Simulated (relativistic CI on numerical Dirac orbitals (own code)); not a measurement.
# Electric-dipole lines of Og XLII

Computed by Dirac-Coulomb-Breit CI, separate exchange-only KLI orbitals for each configuration, a model potential for QED, unscaled Slater integrals (own radial code, finite nucleus).

Configuration list (outside the closed core [Kr] 4d10 4f14): 5s²5p⁶5d⁹, 5s²5p⁶5d⁸5f, 5s²5p⁵5d¹⁰, 5s²5p⁶5d⁸6s, 5s²5p⁶5d⁸5g, 5s²5p⁵5d⁹5f, 5s5p⁶5d¹⁰, 5s²5p⁶5d⁷5f6s, 5s²5p⁶5d⁸6p, 5s²5p⁵5d⁹5g, 5s5p⁶5d⁹5f, 5s²5p⁶5d⁷6s6p, 5s²5p⁶5d⁸6d, 5s²5p⁵5d⁹6s, 5s²5p⁶5d⁷6s², 5s²5p⁶5d⁶5f6s², 5s²5p⁶5d⁶5g6s², 5s²5p⁵5d⁷5f6s². Double excitations out of closed p, d and f shells are left out; levels of such configurations are missing from the list, as are those of other unlisted configurations, and high levels can miss mixing partners.

```csv
λ vac (nm),Lower,Upper,A (s⁻¹),E lower (10³ cm⁻¹),E upper (10³ cm⁻¹)
3.0414,5s²5p⁶5d⁹ ²D5/2 [1],5s²5p⁶5d⁸6p ²F°7/2 [113],4.39e+12,0.0,3288.0
3.0417,5s²5p⁶5d⁹ ²D5/2 [1],5s²5p⁶5d⁸6p ²P°3/2 [112],4.29e+12,0.0,3287.7
3.0559,5s²5p⁶5d⁹ ²D3/2 [2],5s²5p⁶5d⁸6p ²D°3/2 [115],6.56e+12,420.8,3693.2
3.0597,5s²5p⁶5d⁹ ²D5/2 [1],5s²5p⁶5d⁸6p ²D°5/2 [111],3.56e+12,0.0,3268.3
3.8521,5s²5p⁶5d⁹ ²D5/2 [1],5s²5p⁶5d⁸5f ²P°3/2 [77],1.29e+13,0.0,2596.0
3.8656,5s²5p⁶5d⁹ ²D5/2 [1],5s²5p⁶5d⁸5f ²F°7/2 [76],1.29e+13,0.0,2586.9
3.8742,5s²5p⁶5d⁹ ²D3/2 [2],5s²5p⁶5d⁸5f ²F°5/2 [102],1.35e+13,420.8,3002.0
3.8751,5s²5p⁶5d⁹ ²D5/2 [1],5s²5p⁶5d⁸5f ²D°5/2 [75],1.17e+13,0.0,2580.6
3.9431,5s²5p⁶5d⁹ ²D3/2 [2],5s²5p⁶5d⁸5f ²D°3/2 [101],1.05e+13,420.8,2956.9
4.2130,5s²5p⁶5d⁹ ²D3/2 [2],5s²5p⁶5d⁸5f ²P°1/2 [90],4.90e+12,420.8,2794.4
4.4511,5s²5p⁶5d⁸5f ²F°5/2 [3],5s²5p⁵5d⁹5f ⁴D3/2 [177],2.34e+12,1821.2,4067.9
4.4573,5s²5p⁶5d⁸5f ²F°5/2 [3],5s²5p⁶5d⁸5g ⁴F5/2 [176],1.45e+12,1821.2,4064.7
4.5961,5s²5p⁶5d⁸5f ²I°13/2 [6],5s²5p⁶5d⁸5g ²I11/2 [164],9.86e+11,1853.2,4029.0
4.6349,5s²5p⁶5d⁸5f ⁴H°13/2 [19],5s²5p⁵5d⁹5f ⁴G11/2 [189],1.73e+12,1963.1,4120.7
4.6612,5s²5p⁶5d⁸5f ⁴I°15/2 [15],5s²5p⁵5d⁹5f ⁴H13/2 [183],2.30e+12,1946.6,4092.0
4.7517,5s²5p⁶5d⁸5f ²I°13/2 [6],5s²5p⁶5d⁸5g ²K15/2 [143],1.63e+12,1853.2,3957.7
4.7814,5s²5p⁶5d⁹ ²D5/2 [1],5s²5p⁶5d⁸5f ²G°7/2 [28],9.21e+11,0.0,2091.4
4.8235,5s²5p⁶5d⁸5f ²I°13/2 [6],5s²5p⁵5d⁹5f ²H11/2 [138],1.25e+12,1853.2,3926.4
4.8909,5s²5p⁶5d⁸5f ⁴H°13/2 [19],5s²5p⁶5d⁸5g ⁴I15/2 [159],1.36e+12,1963.1,4007.7
4.9571,5s²5p⁶5d⁸5f ⁴I°15/2 [15],5s²5p⁶5d⁸5g ⁴K17/2 [144],1.57e+12,1946.6,3963.9
```

Terms are leading LS components. Brackets give the number of a level in order of energy, since labels repeat. The list gives strong lines, with weight on those to low levels, without lines whose two gauges differ by over a factor of 2.5, among the lowest 200 of 3147 levels, so that lines to higher ones, which can be the strongest, are missing. Levels whose partners in the same complex of configurations lie outside the list can be far off, and so can their lines. Rates are taken at the computed energies, electric ones in the length gauge.

At this charge energies of transitions that change n are usually good to better than 1 %, and those within a shell (Δn = 0) to a few per cent.

LS names give the leading component of a level, which can be under half, so a name can repeat, a term be missing and a line seem to break the LS rules.

The calculation behind this needed 4.2 s of wall time on one thread of Intel Xeon Platinum 8375C (Ice Lake). The host was shared, so the time is rough.
